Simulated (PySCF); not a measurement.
Spinor energies of No(65+) (nobelium, charge +65)

Start: [Kr] 4d1; 4d3/2 filled at m_j = +3/2. Calculated with PySCF 2.14 in an even-tempered Gaussian basis (15 s from 12 bohr⁻², ratio 2.8; 14 p from 16 bohr⁻², ratio 2.8; 9 d from 16 bohr⁻², ratio 2.8; 3 f from 57 bohr⁻², ratio 3): generalised Hartree-Fock with the X2C-1e Hamiltonian and a Gaussian nucleus; one run each with spin-orbit coupling (SO) switched off, then screened by Boettger's factors.

```
spinor shell  electrons  ε, spin-free (eV)  ε, screened SO (eV)  weight of nominal j (screened SO)  rms radius, screened SO (bohr)
       1s1/2          2          -154317.1            -154155.5                              1.000                          0.0129
       2s1/2          2           -33506.5             -33452.3                              1.000                          0.0525
       2p1/2          2           -27603.8             -32499.2                              1.000                          0.0435
       2p3/2          4           -27603.8             -26011.1                              1.000                          0.0544
       3s1/2          2           -11648.3             -11628.6                              1.000                           0.133
       3p1/2          2           -10007.6             -11205.3                              1.000                           0.126
       3p3/2          4           -10007.6              -9598.7                              1.000                           0.146
       3d3/2          4            -8801.1              -8979.0                              1.000                           0.125
       4s1/2          2            -5484.2              -5477.1                              1.000                           0.278
       4p1/2          2            -4893.4              -5296.6                              1.000                           0.271
       4p3/2          4            -4893.4              -4753.2                              1.000                           0.299
       4d3/2          1            -4437.4              -4498.2                              1.000                           0.284
```

**Question.** Where does 3d5/2 lie, and what is the 3d spin-orbit splitting (screened SO)?

**Answer.** At -8668.5 eV, 310.44 eV above 3d3/2.

```csv
quantity,spin-free,screened SO
E (hartree),-32896.06708,-33077.45556
M_J,3/2,3/2
⟨J²⟩,4.134,3.750
⟨L²⟩,6.000,6.357
⟨S²⟩,0.750,1.107
```

Each row is a mean over spinors that exchange with the open shell spreads, by up to 20.106 eV (4p1/2).

Breit and QED terms are absent; they matter most for the inner s and p1/2 levels.

Densities and radii are taken from the X2C orbitals without a picture-change correction, which distorts them close to the nucleus.

Without spin-orbit coupling the j labels of p, d and f shells carry no meaning; the spin-free column gives the mean over the occupied spinors of each nl shell, and its ⟨J²⟩ belongs to a mixture of degenerate components.
